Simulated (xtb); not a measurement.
C$_{6}$H$_{12}$, charge +1, doublet, at a GFN2-xTB geometry (a state made from the parent by changing its charge; the spin is typed, not shown lowest); xtb 6.7.1 with GFN2-xTB.

This input is right and runs as meant.

Input for xtb:
```
$ xtb mol.xyz --gfn 2 --chrg 1 --uhf 1 --json

# file mol.xyz
18

C     -0.67842356     1.14566580    -0.71500841
C      0.72752875     1.22303846    -0.09487871
C      1.41426761    -0.10742425    -0.14976745
C      0.67842356    -1.14566580     0.71500841
C     -0.72752875    -1.22303846     0.09487871
C     -1.41426761     0.10742425     0.14976745
H     -0.62464672     0.81515136    -1.75139328
H     -1.17730116     2.11212942    -0.67533345
H      1.26233163     1.96163156    -0.70888014
H      0.67697377     1.60144391     0.92725319
H      1.51121961    -0.46166252    -1.17719904
H      2.42054828    -0.04330111     0.28820410
H      1.17730116    -2.11212942     0.67533345
H      0.62464672    -0.81515136     1.75139328
H     -1.26233163    -1.96163156     0.70888014
H     -0.67697377    -1.60144391    -0.92725319
H     -1.51121961     0.46166252     1.17719904
H     -2.42054828     0.04330111    -0.28820410
```

It converges to -18.48511 Eh.

Edit:
```diff
-$ xtb mol.xyz --gfn 2 --chrg 1 --uhf 1 --json
+$ xtb mol.xyz --gfn 2 --chrg 1 --uhf 1 --iterations 3 --json
```

Question: Predict the outcome of the edited job.

Answer: --iterations 3 is too few SCF cycles. The run doesn't converge: `-1- scf: Self consistent charge iterator did not converge`.

Edit:
```diff
-$ xtb mol.xyz --gfn 2 --chrg 1 --uhf 1 --json
+$ xtb mol.xyz --gfn 3 --chrg 1 --uhf 1 --json
```

Question: Predict the outcome of the edited job.

Answer: --gfn 3 names no method. The program accepts it and gives the same energy as the correct input, -18.48511 Eh, so here the slip does no harm.

Edit:
```diff
-$ xtb mol.xyz --gfn 2 --chrg 1 --uhf 1 --json
+$ xtb mol.xyz --gfn 2 --chrg 1 --uhf 2 --json
```

Question: What happens when this is run?

Answer: --uhf was given the multiplicity, not the number of unpaired electrons. The program accepts it and gives the same energy as the correct input, -18.48511 Eh, so here the slip does no harm.

Edit:
```diff
 # file mol.xyz
-18
+17
```

Question: Predict the outcome of the edited job.

Answer: The first line of the XYZ file counts one atom too few. The run ends without an error, but with the wrong result: -17.94945 Eh against -18.48511 Eh for the correct input (336.1 kcal/mol). Signs: gap 1.67 eV in place of 12.42 eV; gradient norm 0.129 Eh/bohr in place of 0.000 Eh/bohr.
